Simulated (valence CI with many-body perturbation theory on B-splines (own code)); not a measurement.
**Level structure of No XXX**

Level of theory: relativistic CI+MBPT: five valence electrons over a frozen Dirac-Fock core [Xe] 4f14, radial functions for each j: 7 s, 7 p, 8 d, 6 f, 4 g, 1 h, with the one-electron correlation potential Σ1, the two-electron term Σ2, the three-electron term Σ3, Breit, model QED; selected CI, second order for the rest, scaled by the run's own slope (own B-spline code, finite nucleus).

The last digits are not significant, and no measured levels were compared; by estimate large intervals hold to a few tenths of a per cent, small ones and those within an open d or f shell to about a per cent. Among the levels kept, up to 270 cm⁻¹ of a level comes from second order outside the variational space, and about a tenth of that is noise between levels of different J, which matters for small intervals. Excitations out of the core, of the other parity, are not computed and may begin above about 103 eV (a cautious bound); beyond it only levels of the ground parity were kept, without lifetimes.

Levels 1 to 40 of 40, with energies above the lowest level, (5d3/2^4 5d5/2) J=5/2. "Leading %" is the weight of the configuration and term that name the level; weights of strongly mixed levels are sums over their largest components and can fall short. In the jj column 3d3/2^4 stands for four electrons in 3d with j = 3/2.

```csv
No.,Configuration,Term,J,E (cm⁻¹),Leading %,Second component,g,Leading jj
1,5d5,2D,5/2,0,25,24 % 5d5 4P,1.275,5d3/2^4 5d5/2 (97 %)
2,5d5,6S,5/2,141440,34,22 % 5d5 2F,1.342,5d3/2^3 5d5/2^2 (95 %)
3,5d5,4G,7/2,166920,31,24 % 5d5 2F,1.174,5d3/2^3 5d5/2^2 (99 %)
4,5d5,4D,3/2,170110,39,27 % 5d5 4P,1.150,5d3/2^3 5d5/2^2 (99 %)
5,5d5,2H,11/2,173330,44,31 % 5d5 4G,1.104,5d3/2^3 5d5/2^2 (99 %)
6,5d5,2G,9/2,182360,33,25 % 5d5 4G,1.138,5d3/2^3 5d5/2^2 (98 %)
7,5d5,2D,5/2,189280,35,25 % 5d5 4D,1.130,5d3/2^3 5d5/2^2 (96 %)
8,5d5,4P,1/2,196520,38,33 % 5d5 2S,1.758,5d3/2^3 5d5/2^2 (94 %)
9,5d5,2F,7/2,198600,40,35 % 5d5 2G,1.068,5d3/2^3 5d5/2^2 (98 %)
10,5d5,2D,3/2,235020,63,19 % 5d5 4F,0.801,5d3/2^3 5d5/2^2 (94 %)
11,5d5,6S,5/2,306480,36,26 % 5d5 2D,1.329,5d3/2^2 5d5/2^3 (94 %)
12,5d5,4D,7/2,325510,52,42 % 5d5 4G,1.216,5d3/2^2 5d5/2^3 (99 %)
13,5d5,4G,11/2,329810,50,49 % 5d5 2I,1.097,5d3/2^2 5d5/2^3 (99 %)
14,5d5,4G,9/2,332500,63,35 % 5d5 2G,1.148,5d3/2^2 5d5/2^3 (98 %)
15,5d5,4D,1/2,339060,78,18 % 5d5 2S,0.453,5d3/2^2 5d5/2^3 (98 %)
16,5d5,2I,13/2,343500,100,,1.074,5d3/2^2 5d5/2^3 (100 %)
17,5d5,4P,3/2,344710,53,35 % 5d5 4F,1.170,5d3/2^2 5d5/2^3 (98 %)
18,5d5,2F,5/2,346240,42,32 % 5d5 4D,1.020,5d3/2^2 5d5/2^3 (98 %)
19,5d5,2H,9/2,360520,52,48 % 5d5 4F,1.110,5d3/2^2 5d5/2^3 (99 %)
20,5d5,2G,7/2,364030,61,35 % 5d5 2F,0.990,5d3/2^2 5d5/2^3 (99 %)
21,5d5,4F,5/2,366440,65,26 % 5d5 2D,1.056,5d3/2^2 5d5/2^3 (98 %)
22,5d5,2D,3/2,367510,83,15 % 5d5 4D,0.867,5d3/2^2 5d5/2^3 (94 %)
23,5d5,4P,1/2,379910,47,41 % 5d5 2P,1.758,5d3/2^2 5d5/2^3 (91 %)
24,5d5,2G,7/2,382550,48,32 % 5d5 2F,1.037,5d3/2^2 5d5/2^3 (97 %)
25,5d5,2G,9/2,400180,80,11 % 5d5 2H,1.106,5d3/2^2 5d5/2^3 (98 %)
26,5d5,2P,3/2,427980,74,23 % 5d5 2D,1.187,5d3/2^2 5d5/2^3 (98 %)
27,5d5,2D,5/2,437840,80,9 % 5d5 2F,1.187,5d3/2^2 5d5/2^3 (95 %)
28,5d5,4P,5/2,495350,34,27 % 5d5 2F,1.249,5d3/2 5d5/2^4 (97 %)
29,5d5,2F,7/2,515260,29,27 % 5d5 4F,1.189,5d3/2 5d5/2^4 (99 %)
30,5d5,4D,3/2,520200,31,29 % 5d5 2D,1.012,5d3/2 5d5/2^4 (98 %)
31,5d5,2H,11/2,522020,54,26 % 5d5 2I,1.077,5d3/2 5d5/2^4 (99 %)
32,5d5,2G,9/2,533840,51,19 % 5d5 4F,1.120,5d3/2 5d5/2^4 (98 %)
33,5d5,2D,5/2,542880,58,23 % 5d5 2F,1.114,5d3/2 5d5/2^4 (96 %)
34,5d5,2G,7/2,549210,50,36 % 5d5 2F,1.021,5d3/2 5d5/2^4 (98 %)
35,5d5,2P,1/2,561520,45,38 % 5d5 2S,1.356,5d3/2 5d5/2^4 (94 %)
36,5d5,2D,3/2,597190,74,16 % 5d5 2P,0.860,5d3/2 5d5/2^4 (96 %)
37,5d5,2D,5/2,701840,37,24 % 5d5 2F,1.162,5d5/2^5 (97 %)
38,5d4.6s,4P,1/2,1490400,43,18 % 5d4.6s 6D,2.160,5d3/2^4 6s (98 %)
39,5d4.6s,6D,3/2,1637900,48,37 % 5d4.6s 4P,1.722,5d3/2^3 5d5/2 6s (98 %)
40,5d4.6s,4D,1/2,1651500,33,33 % 5d4.6s 2P,1.263,5d3/2^3 5d5/2 6s (98 %)
```

The ionisation energy to 5d4 3P_0 of the next ion comes out as 876.19 eV (NIST: 875 ± 4 eV (theoretical)). All 40 levels together are meant to be complete up to 830990 cm⁻¹.

The run behind this took 16 min on one thread of Intel Xeon at 2.3 GHz. The host was shared with other jobs.
